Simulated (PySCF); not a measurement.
**Nuclear quadrupole coupling in `C[Si+](C)CS`**

Species: C3H9SSi (charge +1).
Z-matrix (Å and degrees, GFN2-xTB geometry), rows numbered from 1:
```
C 
Si  1  1.8808
C   2  1.8840  1  127.51
C   2  1.8847  1  115.73  3   172.41
S   4  1.8622  2   88.63  1   -87.25
H   1  1.0897  2  111.58  3   -14.50
H   1  1.0902  2  111.49  3   105.42
H   1  1.0911  2  111.26  3  -134.73
H   3  1.0888  2  110.81  1   -57.73
H   3  1.0902  2  111.54  1    61.09
H   3  1.0913  2  112.36  1  -177.72
H   4  1.0840  2  120.53  1   159.38
H   4  1.0861  2  116.99  1    21.93
H   5  1.3341  4   96.96  2   -94.70
```

Field gradients from the PBE0/pcSseg-1 density (PySCF, non-relativistic), principal values in atomic units, ordered |Vxx| ≤ |Vyy| ≤ |Vzz|:

```tsv
atom	Vxx	Vyy	Vzz
S5	-0.0542	-1.9782	2.0324
```

Task: Find the asymmetry η = (Vxx − Vyy)/Vzz and the couplings χ = eQV/h (234.96 MHz × Q in barn × V in au), with Q(33S) = −0.0678 b.

Result: 
```
atom   environment  nucleus     η  χzz (MHz)  χxx (MHz)  χyy (MHz)
  S5  thiol sulfur      33S  0.95     -32.38       0.86      31.51
```

At S5 η is above 0.9: Vyy and Vzz are nearly equal in size and opposite in sign, so a small change could swap them and flip the sign of χzz. 

Task: What is Vzz at S5 in SI units (1 au = 9.71736 × 10²¹ V/m²)?

Result: 2.0324 au = 19.749 × 10²¹ V/m².

Were the hydrogens deuterons (Q(2H) = 0.00286 b), χzz would run from 155 kHz (H14) to 212 kHz (H12).

Isolated species at its GFN2-xTB geometry (one conformer only). GFN2-xTB bond lengths can be off by several hundredths of an ångström, more for odd bonds, and the gradients follow them. These gradients aren't converged with respect to the basis.

Cost: the PBE0/pcSseg-1 NMR shielding run behind this (14 atoms in its input) needed 9.7 s (wall time) on one thread of AMD EPYC 9R45, with a peak memory of 0.71 GiB. The host was shared, so the time is rough.
